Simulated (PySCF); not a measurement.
Compound: cyclo-(H2GeCH2)2, C2H8Ge2.
Bonds: Ge1–C4, Ge1–C8, C4–Ge5, Ge5–C8. Hydrogens: H2, H3 on Ge1; H9, H10 on C4; H6, H7 on Ge5; H11, H12 on C8.

A linear-response calculation (PySCF, def2-SVPD basis, gas phase, vertical, core orbitals frozen in the response) gave these numbers; the functional is withheld.

Orbital energies (eV): HOMO-3 -10.32, HOMO-2 -9.74, HOMO-1 -9.57, HOMO -8.83, LUMO 0.76, LUMO+1 0.93, LUMO+2 1.28.

```csv
state,E (eV),f,"main configurations (H = HOMO, L = LUMO)"
S1,6.35,0.0000,H→L (95%)
S2,6.85,0.012,H→L+1 (94%)
S3,7.30,0.0000,H→L+3 (95%)
S4,7.41,0.0000,"H-2→L (52%), H→L+2 (45%)"
S5,7.51,0.0018,"H→L+2 (50%), H-2→L (46%)"
S6,7.52,0.0004,H-1→L+1 (92%)
```

Triplets (Tamm–Dancoff): T1 6.12 eV, H→L (92%); T2 6.61 eV, H→L+1 (70%), H-1→L (22%); T3 6.66 eV, H-1→L (62%), H→L+1 (21%); T4 6.86 eV, H-2→L (52%), H→L+2 (32%).

Vertical ionisation energy by ΔSCF with the same functional: 9.57 eV. Mean static polarisability: 84.0 au.

**Question.** Which of these was used?
A. PBE
B. HF
C. PBE0
D. CAM-B3LYP

**Answer.** D. CAM-B3LYP is range-separated, 19% exact exchange at short range and 65% at long range (ω = 0.33 bohr⁻¹). In this run −ε(HOMO) = 8.83 eV differs from the ΔSCF value by -0.74 eV, and S1 differs from the orbital gap of 9.59 eV by -3.24 eV. The ratio −ε(HOMO)/IP is 0.92. Usual ranges for neutral molecules in this basis: 0.85 to 0.93 with CAM-B3LYP, 0.5 to 0.7 with PBE, 0.7 to 0.83 with PBE0; with Hartree–Fock the ratio is 1 or more (Koopmans' value less the relaxation energy is the ΔSCF value).

Method: TDDFT CAM-B3LYP/def2-SVPD, vertical, gas phase, core orbitals frozen in the response (PySCF 2.14.0, density-fitted response routines). The structure is a single PBE0-D3(BJ)/def2-SVP conformer in the gas phase; no vibrational or solvent corrections. Relativistic effects, spin–orbit coupling among them, are left out although an element past zinc is present.

Cost: the TDDFT CAM-B3LYP/def2-SVPD run behind this (12 atoms in its input) took 4.3 min of wall time on one thread of Intel Xeon at 2.5 GHz, with a peak memory of 1 GiB. The host was shared, so the time is rough.
